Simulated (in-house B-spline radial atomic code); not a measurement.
Successive ionisation energies of lawrencium; each step leads to the configuration of the next row (after the last: [Ar] 3d10 4s2 4p1/2(2) 4p3/2(3)). Dirac energy differences include first-order Breit, QED and recoil terms. NIST's values go from ground level to ground level; the uncertainty of those that are theory runs from under 0.1 % in few-electron ions to several per cent in heavy many-electron ones. Computed with a radial B-spline atomic code at the basis-set limit: Dirac-Hartree-Fock, jj configuration that fills j = l - 1/2 first, finite nuclei.

A number in brackets counts the electrons of a j subshell.

```json
{"ion": "Lr52+", "configuration": "[Kr] 4d10 4f5/2(5)", "ionisation energy (eV)": "2948.1", "tabulated value (eV)": "2860", "tabulated kind": "tabulated theory", "computed minus tabulated (eV)": "88", "highest orbital": "4f5/2", "largest mean radius (bohr)": "0.28358"}
{"ion": "Lr53+", "configuration": "[Kr] 4d10 4f5/2(4)", "ionisation energy (eV)": "?", "tabulated value (eV)": "?", "tabulated kind": "tabulated theory", "computed minus tabulated (eV)": "?", "highest orbital": "?", "largest mean radius (bohr)": "?"}
{"ion": "Lr54+", "configuration": "[Kr] 4d10 4f5/2(3)", "ionisation energy (eV)": "3125.7", "tabulated value (eV)": "3060", "tabulated kind": "tabulated theory", "computed minus tabulated (eV)": "66", "highest orbital": "4f5/2", "largest mean radius (bohr)": "0.28103"}
{"ion": "Lr55+", "configuration": "[Kr] 4d10 4f5/2(2)", "ionisation energy (eV)": "3216.0", "tabulated value (eV)": "3150", "tabulated kind": "tabulated theory", "computed minus tabulated (eV)": "66", "highest orbital": "4f5/2", "largest mean radius (bohr)": "0.27977"}
{"ion": "Lr56+", "configuration": "[Kr] 4d10 4f5/2(1)", "ionisation energy (eV)": "3307.3", "tabulated value (eV)": "3250", "tabulated kind": "tabulated theory", "computed minus tabulated (eV)": "57", "highest orbital": "4f5/2", "largest mean radius (bohr)": "0.2785"}
{"ion": "Lr57+", "configuration": "[Kr] 4d10", "ionisation energy (eV)": "3740.9", "tabulated value (eV)": "3741", "tabulated kind": "tabulated theory", "computed minus tabulated (eV)": "0", "highest orbital": "4d5/2", "largest mean radius (bohr)": "0.27724"}
{"ion": "Lr58+", "configuration": "[Kr] 4d3/2(4) 4d5/2(5)", "ionisation energy (eV)": "3824.5", "tabulated value (eV)": "3821", "tabulated kind": "tabulated theory", "computed minus tabulated (eV)": "3", "highest orbital": "4d5/2", "largest mean radius (bohr)": "0.27624"}
{"ion": "Lr59+", "configuration": "[Kr] 4d3/2(4) 4d5/2(4)", "ionisation energy (eV)": "3908.7", "tabulated value (eV)": "3906", "tabulated kind": "tabulated theory", "computed minus tabulated (eV)": "3", "highest orbital": "4d5/2", "largest mean radius (bohr)": "0.27525"}
{"ion": "Lr60+", "configuration": "[Kr] 4d3/2(4) 4d5/2(3)", "ionisation energy (eV)": "3993.5", "tabulated value (eV)": "3996", "tabulated kind": "tabulated theory", "computed minus tabulated (eV)": "-3", "highest orbital": "4d5/2", "largest mean radius (bohr)": "0.27426"}
{"ion": "Lr61+", "configuration": "[Kr] 4d3/2(4) 4d5/2(2)", "ionisation energy (eV)": "4078.9", "tabulated value (eV)": "4082", "tabulated kind": "tabulated theory", "computed minus tabulated (eV)": "-3", "highest orbital": "4d5/2", "largest mean radius (bohr)": "0.27328"}
{"ion": "Lr62+", "configuration": "[Kr] 4d3/2(4) 4d5/2(1)", "ionisation energy (eV)": "4165.0", "tabulated value (eV)": "4165", "tabulated kind": "tabulated theory", "computed minus tabulated (eV)": "0", "highest orbital": "4d5/2", "largest mean radius (bohr)": "0.2723"}
{"ion": "Lr63+", "configuration": "[Kr] 4d3/2(4)", "ionisation energy (eV)": "4360.1", "tabulated value (eV)": "4360", "tabulated kind": "tabulated theory", "computed minus tabulated (eV)": "0", "highest orbital": "4d3/2", "largest mean radius (bohr)": "0.27133"}
{"ion": "Lr64+", "configuration": "[Kr] 4d3/2(3)", "ionisation energy (eV)": "4449.5", "tabulated value (eV)": "4448", "tabulated kind": "tabulated theory", "computed minus tabulated (eV)": "1", "highest orbital": "4d3/2", "largest mean radius (bohr)": "0.27027"}
{"ion": "Lr65+", "configuration": "[Kr] 4d3/2(2)", "ionisation energy (eV)": "?", "tabulated value (eV)": "?", "tabulated kind": "tabulated theory", "computed minus tabulated (eV)": "?", "highest orbital": "?", "largest mean radius (bohr)": "?"}
{"ion": "Lr66+", "configuration": "[Kr] 4d3/2(1)", "ionisation energy (eV)": "?", "tabulated value (eV)": "?", "tabulated kind": "tabulated theory", "computed minus tabulated (eV)": "?", "highest orbital": "?", "largest mean radius (bohr)": "?"}
{"ion": "Lr67+", "configuration": "[Ar] 3d10 4s2 4p6", "ionisation energy (eV)": "4987.2", "tabulated value (eV)": "4990", "tabulated kind": "tabulated theory", "computed minus tabulated (eV)": "-3", "highest orbital": "4p3/2", "largest mean radius (bohr)": "0.26713"}
```

Fill in the row of Lr53+.

ionisation energy (eV): 3036.4; tabulated value (eV): 2960; computed minus tabulated (eV): 76; highest orbital: 4f5/2; largest mean radius (bohr): 0.28231.

Fill in the row of Lr65+.

ionisation energy (eV): 4539.5; tabulated value (eV): 4540; computed minus tabulated (eV): -1; highest orbital: 4d3/2; largest mean radius (bohr): 0.26922.

Fill in the row of Lr66+.

ionisation energy (eV): 4630.1; tabulated value (eV): 4630; computed minus tabulated (eV): 0; highest orbital: 4d3/2; largest mean radius (bohr): 0.26817.

Time and hardware: 17 timed runs behind this took 0.33 to 1.4 s of wall time each (median 0.57 s), on one thread (processor not recorded).
